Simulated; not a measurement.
Results at the PBE0-D4/def2-TZVP geometry: HOMO–LUMO gap (ωB97M-V/def2-TZVPP) 9.88 eV; LUMO energy (PBE0/def2-TZVPP) -1.47 eV; HOMO–LUMO gap (PBE/def2-TZVPP) 4.17 eV.

Each molecule was computed in one conformer, which needn't be the lowest.

Which molecule gave them?
A. `[CH3][Ga]([SiH3])[SH]`
B. `[NH2][Al]([F])[PH2]`
C. `N=C1NB1F`
D. `O/C=C(\O)F`

A. The others give `N=C1NB1F`: 11.44, -0.37, 4.53; `[NH2][Al]([F])[PH2]`: 10.86, -0.34, 5.16; `O/C=C(\O)F`: 10.80, 0.62, 4.85.

Wall times of runs on species here: PBE0-D4/def2-TZVP vibrational analysis (3 runs), 74 to 92 s each. They ran on 2 threads of various Arm Neoverse and Intel Xeon processors. Shared hosts; development build.
